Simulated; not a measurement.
Results of a calculation; reference values are marked as such.
Coulomb parameter of the 5f shell of the einsteinium ion Es3+ in the model configuration [Rn] 5f9 6d1, as a second difference U = [E(n + 0.25) + E(n - 0.25) - 2 E(n)] / (0.25)^2 with all orbitals relaxed. "Bare": the charge of the atom changes with n. "Screened": the 6d shell takes up the change at fixed total charge, which measures U(5f,5f) + U(6d,6d) - 2 U(5f,6d). Level of theory: scalar-relativistic Kohn-Sham, PBE, spin-unpolarised, spherical densities, finite nucleus; Fermi nuclear charge, rms radius 5.85 fm (estimated from 0.836 A^(1/3) + 0.57 fm) (a radial shooting solver on a logarithmic mesh with Libxc functionals).

case,configuration,E - E(n) (eV)
start,[Rn] 5f9 6d1,0.000
bare +0.25,[Rn] 5f9.25 6d1,-9.167
bare -0.25,[Rn] 5f8.75 6d1,10.165
screened +0.25,[Rn] 5f9.25 6d0.75,-3.290
screened -0.25,[Rn] 5f8.75 6d1.25,3.488

U(bare) = 15.967 eV, U(screened by 6d) = 3.176 eV, against the Slater integral F0(5f,5f) = 23.351 eV with frozen orbitals.

Timing: 5 timed runs behind this took 0.26 to 0.29 s of wall time each (median 0.28 s), on one thread (processor not recorded).
